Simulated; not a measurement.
Lu4+, configuration [Xe] 4f12 5f1 (not the ground configuration). Method: scalar-relativistic Kohn-Sham, r2SCAN, spin-polarised, spherical densities, finite nucleus; open shells are filled with parallel spins first (spin-orbit coupling, left out, can overturn this in heavy ions); meta-GGA in the generalised Kohn-Sham scheme; Fermi nuclear charge, rms radius 5.37 fm; computed with a radial shooting solver on a logarithmic mesh with Libxc functionals.

Normalised radial functions P(r) = r R(r), r in bohr:

r,5p up,4f up,4f down
0.0008246,0.0011,0.0000,0.0000
0.001118,0.0018,0.0000,0.0000
0.001527,0.0031,0.0000,0.0000
0.002069,0.0051,0.0000,0.0000
0.002804,0.0085,0.0000,0.0000
0.003831,0.0143,0.0000,0.0000
0.005192,0.0235,0.0000,0.0000
0.007037,0.0382,0.0000,0.0000
0.009537,0.0608,0.0001,0.0001
0.01303,0.0949,0.0002,0.0002
0.01766,0.1400,0.0005,0.0005
0.02393,0.1931,0.0015,0.0015
0.03269,0.2415,0.0045,0.0045
0.04431,0.2527,0.0125,0.0125
0.06005,0.1866,0.0328,0.0326
0.08138,0.0160,0.0799,0.0795
0.1112,-0.2236,0.1819,0.1811
0.1507,-0.3631,0.3633,0.3616
0.2042,-0.2182,0.6350,0.6319
0.279,0.2135,0.9590,0.9541
0.3781,0.5350,1.2020,1.1955
0.5124,0.3311,1.2415,1.2360
0.6945,-0.3324,1.0528,1.0513
0.9487,-0.9304,0.7300,0.7340
1.286,-1.0000,0.4176,0.4252
1.743,-0.6428,0.1868,0.1929
2.381,-0.2414,0.0577,0.0604
3.226,-0.0511,0.0115,0.0121
4.373,-0.0050,0.0012,0.0013
5.926,-0.0002,0.0001,0.0001
8.096,0.0000,0.0000,0.0000
10.97,0.0000,0.0000,0.0000

5p up: eigenvalue -85.257 eV, 3 radial nodes at r = 0.0832, 0.242, 0.604 bohr, <r> = 1.28 bohr, 90 % of the charge inside 1.84 bohr. 4f up: eigenvalue -73.718 eV, 0 radial nodes, <r> = 0.653 bohr, 90 % of the charge inside 1.08 bohr. 4f down: eigenvalue -71.190 eV, 0 radial nodes, <r> = 0.658 bohr, 90 % of the charge inside 1.10 bohr.

Time and hardware: the calculation behind this took 0.26 s (wall time) on one thread (processor not recorded).
